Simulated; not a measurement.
All-electron atom: Bk2+ in [Rn] 5f9 (the NIST ground configuration).

Method: scalar-relativistic Kohn-Sham, LDA (Slater exchange, VWN5 correlation), spin-unpolarised, spherical densities, finite nucleus; Fermi nuclear charge, rms radius 5.82 fm (estimated from 0.836 A^(1/3) + 0.57 fm); hard spherical wall at 10 bohr; computed with a radial shooting solver on a logarithmic mesh with Libxc functionals.

Energy parts (hartree):
| part | energy |
|---|---|
| total | -32031.9413 |
| kinetic | 38507.9085 |
| electron-nucleus | -81827.6954 |
| Hartree | 11792.0200 |
| exchange-correlation | -504.1744 |

Orbitals (lengths in bohr, moments of r in powers of bohr):
| orbital | occ. | eigenvalue (hartree) | <r^2> |
|---|---|---|---|
| 1s | 2 | -4850.059 | 0.0002250 |
| 2s | 2 | -926.2377 | 0.003336 |
| 2p | 6 | -755.2118 | 0.003070 |
| 3s | 2 | -238.1664 | 0.02139 |
| 3p | 6 | -191.2685 | 0.02342 |
| 3d | 10 | -153.6944 | 0.01959 |
| 4s | 2 | -62.85343 | 0.09757 |
| 4p | 6 | -47.55924 | 0.1155 |
| 4d | 10 | -33.27365 | 0.1252 |
| 4f | 14 | -18.54161 | 0.1203 |
| 5s | 2 | -14.66240 | 0.4036 |
| 5p | 6 | -9.79187 | 0.5182 |
| 5d | 10 | -4.98124 | 0.7080 |
| 6s | 2 | -2.52777 | 1.973 |
| 6p | 6 | -1.40100 | 3.150 |
| 5f | 9 | -0.65695 | 1.856 |
| 7s | 0 | -0.56158 | 12.08 |
| 6d | 0 | -0.49124 | 8.172 |
| 7p | 0 | -0.35795 | 20.14 |

The highest occupied level is 5f at -17.876 eV. The pressure on the wall is 0.0000136 GPa. Summed over all electrons, <r^2> = 54.77 bohr^2, which gives a Langevin (diamagnetic) susceptibility term of -43.4 x 10^-6 cm^3/mol.

Cost: the run behind this took 0.18 s on one thread (processor not recorded).
